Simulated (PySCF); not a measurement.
# La(CH3)3(NH3) at several levels of theory

Computed with PySCF 2.14.0 (density fitting, no spin-orbit coupling) at the geometry relaxed with PBE0:

```xyz
17
La(CH3)3(NH3) (singlet; a saddle point, relaxed within its symmetry)
La    0.0489   -0.0489    0.0443
C     1.4895    1.4524    1.4899
H     2.1670    2.1127    0.9112
H     0.9106    2.1118    2.1680
H     2.1480    0.8490    2.1477
C    -1.4524   -1.4895    1.4899
H    -2.1127   -2.1670    0.9112
H    -0.8490   -2.1480    2.1477
H    -2.1118   -0.9106    2.1680
C     1.4924   -1.4924   -1.4450
H     1.3257   -1.3257   -2.5300
H     2.5739   -1.3189   -1.2726
H     1.3189   -2.5739   -1.2726
N    -1.5427    1.5427   -1.5453
H    -2.1572    2.1572   -1.0076
H    -1.0062    2.1580   -2.1600
H    -2.1580    1.0062   -2.1600
```

| level | basis | state | HOMO (eV) | gap (eV) | charge on La1 (e) | population of f-type functions on La1 (core shells left out) | dipole about the centre of mass (D) | largest force component (eV/Å) |
| --- | --- | --- | --- | --- | --- | --- | --- | --- |
| PBE0 | La def2-SVP with ECP46, C def2-SVP, H def2-SVP, N def2-SVP | singlet | -5.42 | 4.45 | 1.12 | 0.08 | 7.96 | 0.01 |
| revPBE | the same | singlet | -4.17 | 2.57 | 0.98 | 0.07 | 7.64 | 0.27 |
| PBE0 | La def2-TZVP with ECP46, C def2-TZVP, H def2-TZVP, N def2-TZVP | singlet | -5.59 | 4.50 | 1.44 | 0.08 | 7.99 | 0.28 |

Charges are Mulliken's, which hang on the basis. The relaxation used the grid (50, 194), these runs (75, 302) or, all-electron (x2c bases, spin-free X2C Hamiltonian), (99, 590).

Question: What does BLYP with La def2-SVP with ECP46, C def2-SVP, H def2-SVP, N def2-SVP give here?

Answer: state singlet, HOMO (eV) -4.04, gap (eV) 2.41, charge on La1 (e) 0.92, population of f-type functions on La1 (core shells left out) 0.07, dipole about the centre of mass (D) 7.62, largest force component (eV/Å) 0.27. Time: 7.7 s on 4 threads of Arm Neoverse V1, on a shared host, from an already converged density.

In the first row's basis the gap widens with exact exchange: 2.4 to 2.6 eV for BLYP, revPBE (none); 4.4 eV for PBE0 (a fixed share).
